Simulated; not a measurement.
Results of a calculation; reference values are marked as such.
Ionisation of Pa+, [Rn] 5f2 7s2, to Pa2+, [Rn] 5f2 6d1, under several functionals. Non-relativistic Kohn-Sham, spin-polarised, spherical densities, point nucleus; open shells are filled with parallel spins first (spin-orbit coupling, left out, can overturn this in heavy ions); a radial shooting solver on a logarithmic mesh with Libxc functionals.

\begin{tabular}{lrrrrrr}
functional & E(Pa+) (hartree) & Exc (hartree) & IE (eV) & -e(HOMO) (eV) & <r> HOMO (bohr) & IE error (eV) \\ \hline
TPSS & -25010.3919 & -426.6515 & 7.956 & 8.586 & 4.251 & -3.944 \\
MS2 meta-GGA & -25009.5365 & -425.8048 & 7.968 & 8.628 & 4.304 & -3.932 \\
exchange-only B88 & -25006.9745 & -423.2213 & 8.059 & 7.962 & 4.276 & -3.841 \\
LDA (Slater exchange, Perdew-Zunger correlation) & -25001.0231 & -417.2361 & 8.715 & 8.831 & 4.168 & -3.185 \\
PBEsol & -25005.7751 & -422.0175 & 8.329 & 8.685 & 4.197 & -3.571 \\
TASK exchange with Perdew-Wang LDA correlation & -25008.7630 & -425.0397 & 6.854 & 8.579 & 4.449 & -5.046 \\
\end{tabular}

NIST Atomic Spectra Database: 11.9 eV (semi-empirical). Closest: LDA (Slater exchange, Perdew-Zunger correlation). The Delta-SCF values span 1.86 eV, the total energies 9.37 hartree. The highest occupied level is 7s. Relativity is left out here, which matters for elements this heavy. Open shells are spherical and high-spin; term and fine-structure splittings are not resolved.

Time and hardware: 12 timed runs behind this took 0.25 to 0.41 s of wall time each (median 0.27 s), on one thread (processor not recorded).
